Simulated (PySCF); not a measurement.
These are TPSSh-D3(BJ)/def2-TZVP // TPSS-D3(BJ)/def2-SVP (PySCF) values and carry that method's errors. All species are isolated molecules in the gas phase. One relaxed conformer stands for a flexible species; it need not be the lowest. 

Reference species: [Ti(N(CH3)2)4] (neutral, multiplicity 1).

```json
{
 "HOMO": "-5.11 eV",
 "charge on the central atom (meta-Löwdin)": "1.12 e",
 "coordination_number": "8"
}
```

Changed species: [Ti(N(CH3)2)3(H)] (1 of 4 N(CH3)2 replaced by H; the reference has 0 of 4 N(CH3)2 replaced by H).

Task: Predict the effect on the HOMO, charge on the central atom (meta-Löwdin) and coordination number.

Result: the HOMO falls by 0.46 eV, to -5.57 eV; the charge on the central atom (meta-Löwdin) falls by 0.11 e, to 1.01 e; the coordination number falls by 1, to 7.
